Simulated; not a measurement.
Ligand-field states of Cu(en)(ox) (C4H8CuN2O4) at its r2SCAN-D4/def2-SVP geometry (relaxed as a doublet).

```xyz
19

Cu    0.643    0.063    0.092
N    -1.065    1.198    0.353
C    -2.160    0.564   -0.393
C    -2.036   -0.954   -0.259
N    -0.674   -1.353   -0.637
H    -1.262    1.259    1.355
H    -0.858    2.150    0.045
H    -3.162    0.895   -0.066
H    -2.054    0.849   -1.453
H    -2.192   -1.244    0.793
H    -2.820   -1.455   -0.854
H    -0.556   -1.419   -1.651
H    -0.393   -2.259   -0.258
O     2.152   -1.054   -0.108
C     3.259   -0.447    0.256
O     4.358   -0.956    0.230
C     3.048    1.025    0.740
O     3.977    1.716    1.097
O     1.795    1.421    0.720
```

CASSCF(9,5) on the Cu 3d shell in def2-SVP, averaged with equal weights over 5 doublets, then SC-NEVPT2; no spin–orbit coupling. The space holds no ligand orbitals and no second d shell, so covalent complexes are described poorly.

(1) Estimate the states' energies above the lowest.

Results:

(1) 
| state | CASSCF (eV) | NEVPT2 (eV) |
| --- | --- | --- |
| doublet 1 | 0.00 | 0.00 |
| doublet 2 | 1.41 | 1.97 |
| doublet 3 | 1.69 | 2.21 |
| doublet 4 | 1.76 | 2.30 |
| doublet 5 | 1.81 | 2.37 |
The lowest NEVPT2 state is a doublet. It took 25 s on 2 threads of AMD EPYC 7R13 on a shared host and a share (18 GiB) of an NVIDIA H100 80GB HBM3, peak host memory 1.5 GiB.
